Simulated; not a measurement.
The numbers below are computed, except where a source is named.
All-electron atom: Rn2+ in [Xe] 4f14 5d9 6s1.5 6p5.5 (fractional occupations, a model configuration).

Level of theory: Dirac Kohn-Sham, BLYP, spin-unpolarised, spherical densities, point nucleus; open shells are shared between the two j in proportion to 2j + 1 (a radial shooting solver on a logarithmic mesh with Libxc functionals).

Energy parts (hartree):
| part | energy |
|---|---|
| total | -23619.4764 |
| kinetic | 28041.3237 |
| electron-nucleus | -60146.4644 |
| Hartree | 8910.1664 |
| exchange-correlation | -424.5020 |

Orbitals (lengths in bohr, moments of r in powers of bohr; <r^-3> diverges for s and p1/2):
orbital     occ.  eigenvalue (hartree)      <r>  <r^-3>      <r^2>
1s1/2          2             -3619.526  0.01503       -  0.0003148
2s1/2          2             -659.2913  0.06249       -   0.004692
2p1/2          2             -634.2130  0.05102       -   0.003277
2p3/2          4             -533.0629  0.06045   27710   0.004452
3s1/2          2             -162.4261   0.1625       -    0.03036
3p1/2          2             -151.0867   0.1532       -    0.02747
3p3/2          4             -128.2076   0.1703    6675    0.03371
3d3/2          4             -109.8674   0.1475    1179    0.02553
3d5/2          6             -105.0793   0.1526   940.7    0.02721
4s1/2          2             -39.48208   0.3564       -     0.1435
4p1/2          2             -34.49131   0.3562       -     0.1446
4p3/2          4             -28.73805   0.3915    1690     0.1742
4d3/2          4             -20.68161   0.3923   274.8     0.1776
4d5/2          6             -19.61023   0.4033   213.9     0.1875
4f5/2          6              -9.09172   0.4041   49.71     0.1934
4f7/2          8              -8.83265   0.4099   46.88     0.1988
5s1/2          2              -8.37106   0.7670       -     0.6580
5p1/2          2              -6.55669   0.8077       -     0.7334
5p3/2          4              -5.33744   0.8898   355.7     0.8898
5d3/2        3.6              -2.72368    1.039   44.29      1.232
5d5/2        5.4              -2.55423    1.071   33.95      1.309
6s1/2        1.5              -1.58009    1.764       -      3.480
6p1/2    1.83333              -1.10801    2.012       -      4.551
6p3/2    3.66667              -0.92985    2.247   50.74      5.676

The highest occupied level is 6p3/2 at -25.302 eV. Summed over all electrons, <r^2> = 58.63 bohr^2, which gives a Langevin (diamagnetic) susceptibility term of -46.4 x 10^-6 cm^3/mol. The density falls to 0.001 e/bohr^3 at r = 4.05 bohr.

Timing: the calculation behind this took 0.21 s of wall time on one thread (processor not recorded).
